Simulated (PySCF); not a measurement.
From results back to the method.

Compound: CF3C≡CCF3, C4F6.
Cartesian coordinates in Å at the PBE0-D3(BJ)/def2-TZVP level; atoms count from 1:
```
atom  x, y, z in Å
F1     2.0507   -0.5844   -1.8677
C2     1.4782   -1.1909   -0.8297
F3     2.4241   -1.4501    0.0712
F4     0.9792   -2.3508   -1.2522
C5     0.4257   -0.3490   -0.2494
C6    -0.4266    0.3382    0.2283
C7    -1.4685    1.1839    0.8214
F8    -2.1406    0.5185    1.7588
F9    -0.9340    2.2658    1.3848
F10   -2.3373    1.5861   -0.1042
```

The closed-shell ground state was solved 4 times with PySCF (density fitting, gas phase), always in the pcSseg-2 basis (360 functions), with these functionals: B97-2, KT3, PBE0 and wB97X-D. Geometry: PBE0-D3(BJ)/def2-TZVP; no solvent, vibrations or thermal averaging.

```csv
row,total energy (Eh),HOMO (eV),LUMO (eV)
P,-761.1989,-8.65,-2.20
Q,-751.5092,-11.94,0.66
R,-750.9904,-10.06,-1.22
S,-751.4919,-9.76,-1.27
```

**Question.** Which functional belongs to which row?

**Answer.** P = KT3, Q = wB97X-D, R = PBE0, S = B97-2. By rising HOMO–LUMO gap: KT3 (GGA) 6.45 eV; B97-2 (global hybrid, 21 % exact exchange) 8.49 eV; PBE0 (global hybrid, 25 % exact exchange) 8.84 eV; wB97X-D (range-separated hybrid) 12.60 eV. Total energies of different functionals aren't bounds to one another; each is stationary for its own functional.

The pairwise dispersion term of wB97X-D wasn't added to the energies; at a given geometry it leaves orbitals and properties as they are.

Wall-clock times with 10 atoms in the input: B97-2/pcSseg-2 NMR shielding, 36 s; PBE0/pcSseg-2 NMR shielding, 37 s; KT3/pcSseg-2 NMR shielding, 47 s; wB97X-D/pcSseg-2 NMR shielding, 49 s. They ran on one thread of AMD EPYC 9R45. The times give a sense of scale, and aren't a controlled comparison. The hosts were shared with other jobs, which can slow a run.
